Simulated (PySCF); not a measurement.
Finite-field polarisability of Fe⁺ (iron, charge +1)

[Ar] 3d6 4s1, high-spin 6D determinant. All numbers are calculated (PySCF 2.14, scalar relativity by spin-free X2C-1e, in x2c-TZVPPall with one added diffuse shell each of s, p, d, f type (7s6p5d3f1g, 80 functions)). Frozen: [Ar]. Energy changes in a uniform field (μhartree):

```
axis  F (au)        HF       MP2      CCSD   CCSD(T)
   x  0.0024   -96.337   -83.887   -86.191   -85.832
   x  0.0048  -385.286  -335.575  -344.754  -343.323
   z  0.0023   -98.413   -84.382   -86.237   -85.686
   z  0.0046  -393.476  -337.496  -344.872  -342.671
```

By symmetry the remaining axis equals x.

**Question.** Derive α along x at CCSD(T) from the two fields.

**Answer.** With ΔE = −αF²/2 − γF⁴/24, α = −(16 ΔE(F) − ΔE(2F))/(6F²) = 29.80 bohr³.

**Question.** And the mean polarisability at each level?

**Answer.** The components xx, yy, zz at CCSD(T) are 29.80, 29.80, 32.40, the third axis being equal by symmetry to one of the two computed. Means: HF 34.71, MP2 30.05, CCSD 30.82, CCSD(T) 30.67 bohr³.
